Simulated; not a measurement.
Input file for C3H9ClSn, SMILES `[CH3][Sn]([CH3])([CH3])[Cl]`:

```yaml
crystal:
  periodic: [false, false, false]
  atoms:
    - {symbol: C, position_ang: [-1.898551, 0.819931, -0.078619]}
    - {symbol: Sn, position_ang: [0.103412, 0.124537, -0.320758]}
    - {symbol: C, position_ang: [1.476734, 0.973423, 1.073313]}
    - {symbol: C, position_ang: [0.256604, -1.996580, -0.486444]}
    - {symbol: Cl, position_ang: [0.783393, 0.949346, -2.423340]}
    - {symbol: H, position_ang: [-2.519615, 0.433053, -0.886363]}
    - {symbol: H, position_ang: [-2.303208, 0.483144, 0.877221]}
    - {symbol: H, position_ang: [-1.912947, 1.909284, -0.109386]}
    - {symbol: H, position_ang: [2.490383, 0.659553, 0.824632]}
    - {symbol: H, position_ang: [1.238608, 0.645629, 2.086552]}
    - {symbol: H, position_ang: [1.419452, 2.060781, 1.026266]}
    - {symbol: H, position_ang: [-0.034242, -2.471500, 0.451992]}
    - {symbol: H, position_ang: [1.284607, -2.270857, -0.722718]}
    - {symbol: H, position_ang: [-0.397726, -2.348943, -1.283647]}
basis:
  gaussian: {orbitals: def2-SVP}
correlation: {method: ccsd_t}
```

```sh
$ dft run in.yaml --threads 2 --pin off --events-out ev --progress --plain --max-ram 32768MiB --backend cuda --devices 0, --max-vram 18GiB
```

The program prints (abridged):

```
Functional definition: HF
1412 factors; integrals over basis functions are off by at most 1.3e-3 eV
mean field evaluation 1: about -21534.7672 eV, gradient 3.4e1 eV
mean field evaluation 2: about -21534.7778 eV, gradient 3.4e1 eV
mean field evaluation 4: about -21538.0131 eV, gradient 2.7e0 eV
mean field evaluation 8: about -21538.0456 eV, gradient 6.6e-5 eV
mean field -21538.04559155 eV, -791.5085764777 hartree, gradient 2.0e-6 eV, S^2 0.000000; 0 other end points of the search recorded, 0 dependent functions left out
12 core orbitals not correlated: weight in the atoms' cores, before any rotation towards them, 1.000 or more for the frozen orbitals, at most 0.000 for the correlated occupied ones
reference -21538.04559155 eV, -791.5085764777 hartree; 21, 21 occupied and 98, 98 virtual orbitals, 1412 factors
second order -18.60715557 eV of doubles, -0.00000000 eV of singles
cycle   1  -19.87373478 eV  change    -1.3e0 eV  update   8.9e-2
cycle   2  -20.36881654 eV  change   -5.0e-1 eV  update   2.6e-2
cycle   3  -20.44318428 eV  change   -7.4e-2 eV  update   9.5e-3
cycle   4  -20.44468973 eV  change   -1.5e-3 eV  update   2.4e-3
cycle   5  -20.44443566 eV  change    2.5e-4 eV  update   7.0e-4
cycle   6  -20.44441116 eV  change    2.5e-5 eV  update   1.9e-4
cycle   7  -20.44443984 eV  change   -2.9e-5 eV  update   5.5e-5
cycle   8  -20.44446188 eV  change   -2.2e-5 eV  update   1.9e-5
perturbative correction -0.56161508 eV, -0.0206389734 hartree
Total energy: -21559.05166851 eV, -792.2805355676 hartree
```

It took 15 s on 2 threads of an AMD EPYC 7R13 on a shared host and a share of an NVIDIA H100 80 GB, with 0.78 GiB of host memory at the peak.

Correlation energy per correlated electron: -0.500 eV. T1 diagnostic: 0.0079.
